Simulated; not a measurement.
Ru(C5H4vinyl)2 (C14H14Ru), relaxed as a singlet with RKS PBE0-D4/def2-SVP, starting from the GFN2-xTB geometry. Force threshold 0.03 eV/Å.

In the def2 sets Ru takes a core potential; there is no spin–orbit coupling. The restricted singlet is unstable towards broken spin symmetry in Hartree–Fock (as tested in another run); at PBE0-D4/def2-SVP this wasn't settled.

Start:

```xyz
29

Ru    0.1397    0.0918   -0.1223
C     1.7760   -1.0151    0.9301
C     2.3745   -2.2932    0.5936
C     1.9821   -3.4792    1.0503
C     2.2630    0.2585    0.4846
C     1.5239    1.2791    1.1394
C     0.5598    0.6527    1.9802
C     0.7012   -0.7539    1.8444
H     3.2230   -2.2350   -0.0789
H     2.4859   -4.3859    0.7645
H     1.1426   -3.5882    1.7152
H     3.1521    0.4089   -0.1146
H     1.7484    2.3380    1.1177
H    -0.0714    1.1591    2.6991
H     0.1995   -1.4929    2.4541
C    -1.5109    1.1893   -1.1598
C    -2.0634    2.4976   -0.8639
C    -3.1037    2.7402   -0.0713
C    -0.4402    0.9433   -2.0820
C    -0.2831   -0.4605   -2.2285
C    -1.2379   -1.0993   -1.3866
C    -1.9835   -0.0920   -0.7186
H    -1.5689    3.3234   -1.3631
H    -3.4651    3.7403    0.0908
H    -3.6224    1.9540    0.4499
H     0.0468    1.6996   -2.6853
H     0.3462   -0.9553   -2.9568
H    -1.4503   -2.1604   -1.3674
H    -2.8638   -0.2651   -0.1150
```

| step | energy (eV) | largest force component (eV/Å) | SCF passes |
| --- | --- | --- | --- |
| 1 | -17301.2633 | 0.637 | 20 |
| 2 | -17301.5330 | 0.342 | 23 |
| 3 | -17301.5632 | 0.197 | 23 |
| 4 | -17301.5724 | 0.182 | 24 |
| 5 | -17301.5792 | 0.397 | 23 |
| 6 | -17301.5833 | 0.062 | 24 |
| 7 | -17301.5843 | 0.026 | 24 |
| 8 | -17301.5850 | 0.017 | 23 |

Force components are those of the run's own axes.

End:

```xyz
29

Ru    0.1378    0.0910   -0.1201
C     1.7279   -0.9915    0.8999
C     2.2589   -2.2825    0.4708
C     2.0200   -3.4631    1.0537
C     2.2150    0.2880    0.4594
C     1.4545    1.3084    1.1050
C     0.4846    0.6727    1.9408
C     0.6473   -0.7402    1.8127
H     2.9157   -2.2431   -0.4060
H     2.4583   -4.3834    0.6612
H     1.3847   -3.5523    1.9399
H     3.0423    0.4422   -0.2321
H     1.5907    2.3821    0.9854
H    -0.2538    1.1783    2.5615
H     0.0548   -1.4981    2.3225
C    -1.4692    1.1622   -1.1263
C    -1.9504    2.4864   -0.7425
C    -3.0997    2.7519   -0.1108
C    -0.3976    0.9104   -2.0519
C    -0.2297   -0.5012   -2.1769
C    -1.1855   -1.1356   -1.3242
C    -1.9448   -0.1158   -0.6740
H    -1.2896    3.3160   -1.0199
H    -3.3795    3.7772    0.1415
H    -3.7996    1.9603    0.1728
H     0.1684    1.6752   -2.5822
H     0.4959   -1.0068   -2.8122
H    -1.3081   -2.2094   -1.1892
H    -2.7494   -0.2792    0.0411
```

By distances, no bond broke or formed. The bond that changes most is Ru1–C2, from 2.24 to 2.18 Å (atoms count from 1).

The force fell under the threshold at step 7, but the optimiser went on. No frequencies were taken in this run, so the end may be a saddle point.

It took 2.1 min on 4 threads of Arm Neoverse V2 on a shared host, peak host memory 1.8 GiB.
